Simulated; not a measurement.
The gradient vanishes at this geometry of H3Sn (charge +1), a side-on H2 complex of [SnH]+ (point group Cs), reached from a planar D3h start meant as [SnH3]+.

```xyz
4

Sn     0.8303    -0.3076    -0.7738
H      0.0306     0.5314     1.2294
H     -0.2059     1.0894     0.7513
H     -0.6550    -1.3132    -1.2069
```
Charge +1, spin multiplicity 3.

Question: Is this stationary point a minimum or a saddle point for B3LYP (VWN5)/def2-TZVP with def2 ECPs, unrestricted? Give the evidence from the Hessian.

Answer: Minimum. Harmonic wavenumbers (cm⁻¹): 275, 436, 462, 730, 1127, 3966. At this level the state lies 42.2 kcal/mol above the end found at multiplicity 1, planar [SnH3]+ (D3h) with three Sn–H bonds. At this point <S²> = 2.01. Spin–orbit coupling is left out, which matters for heavy atoms.
